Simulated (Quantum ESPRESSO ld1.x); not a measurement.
All-electron atom: Fm83+ in [Ne] 3s2 3p5.

Method: Dirac Kohn-Sham, PBEsol, spin-unpolarised, spherical densities, point nucleus; open shells are shared between the two j in proportion to 2j + 1; computed with ld1.x of Quantum ESPRESSO 7.5.

Energy parts (hartree):
| part | energy |
|---|---|
| total | -25690.83 |
| kinetic | 35529.85 |
| electron-nucleus | -63065.61 |
| Hartree | 2106.22 |
| exchange-correlation | -261.29 |

Orbitals (lengths in bohr, moments of r in powers of bohr; r(90%) holds 90 % of the orbital's charge):
orbital,occ.,eigenvalue (hartree),r(90%)
1s1/2,2,-5530.03,0.0224
2s1/2,2,-1293.52,0.0780
2p1/2,2,-1262.44,0.0670
2p3/2,4,-1043.73,0.0816
3s1/2,2,-510.337,0.180
3p1/2,1.66667,-498.843,0.172
3p3/2,3.33333,-439.742,0.194

The highest occupied level is 3p3/2 at -11966.0 eV. The density falls to 0.001 e/bohr^3 at r = 0.42 bohr. Summed over all electrons, <r^2> = 0.1480 bohr^2, which gives a Langevin (diamagnetic) susceptibility term of -0.117 x 10^-6 cm^3/mol. For comparison, the ionisation energy in NIST's Atomic Spectra Database is 12020 eV (theoretical). In exact Kohn-Sham theory the highest level is minus the ionisation energy, but local and semilocal functionals leave it too shallow, through self-interaction and a potential that decays too fast; potentials with the right tail come closer.

Beside tabulated values, note that spin-unpolarised runs miss the spin-polarisation part of the exchange energy of open shells.

Run time: the calculation behind this took 0.57 s on one thread (processor not recorded).
